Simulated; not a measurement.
Results of a calculation; reference values are marked as such.
Species: Hs III. Configuration: [Rn] 5f14 6d5 7s1.

Code: a radial shooting solver on a logarithmic mesh with Libxc functionals. Model: scalar-relativistic Kohn-Sham, PBE, spin-unpolarised, spherical densities, finite nucleus; Fermi nuclear charge, rms radius 5.97 fm (estimated from 0.836 A^(1/3) + 0.57 fm).

Energy parts (hartree):
total: -42524.0726
kinetic: 54613.8950
electron-nucleus: -111762.4180
Hartree: 15260.1866
exchange-correlation: -635.7362

Orbitals (lengths in bohr, moments of r in powers of bohr; r(max) is where P^2 peaks):
orbital  occ.  eigenvalue (hartree)       <r^4>      <r>    r(max)      <r^2>
1s          2             -6399.687   7.843e-08  0.01051  0.005804  0.0001598
2s          2             -1280.217   9.793e-06  0.04408   0.03683   0.002334
2p          6             -986.6291  0.00001107  0.04359   0.03347   0.002340
3s          2             -339.9042   0.0003466   0.1147    0.1060    0.01511
3p          6             -261.1098   0.0004873   0.1231    0.1133    0.01764
3d         10             -209.4207   0.0003890   0.1133   0.09360    0.01498
4s          2             -95.36014    0.006529   0.2449    0.2348    0.06771
4p          6             -69.81872     0.01018   0.2720    0.2598    0.08396
4d         10             -50.12764     0.01240   0.2808    0.2623    0.09054
4f         14             -31.28532     0.01162   0.2679    0.2220    0.08286
5s          2             -24.15811     0.09797   0.4875    0.4707     0.2657
5p          6             -15.76363      0.1747   0.5601    0.5347     0.3520
5d         10              -8.73694      0.3116   0.6368    0.5903     0.4595
5f         14              -2.29363       1.001   0.8004    0.6694     0.7527
6s          2              -4.55815       1.933    1.024    0.9526      1.169
6p          6              -2.43946       5.050    1.287     1.159      1.856
6d          5              -0.84622       27.69    1.888     1.558      4.095
7s          1              -0.87485       70.13    2.496     2.230      6.950

The highest occupied level is 6d at -23.027 eV. Summed over all electrons, <r^2> = 61.69 bohr^2, which gives a Langevin (diamagnetic) susceptibility term of -48.9 x 10^-6 cm^3/mol. The electron density at the nucleus is 2.821e+07 e/bohr^3 (large components only). For comparison, the ionisation energy in NIST's Atomic Spectra Database is 29.3 eV (semi-empirical). In exact Kohn-Sham theory the highest level is minus the ionisation energy, but local and semilocal functionals leave it too shallow, through self-interaction and a potential that decays too fast; potentials with the right tail come closer.

Beside tabulated values, note that spin-unpolarised runs miss the spin-polarisation part of the exchange energy of open shells, and scalar-relativistic runs lack spin-orbit coupling.

Cost: the calculation behind this took 0.2 s (wall time) on one thread (processor not recorded).
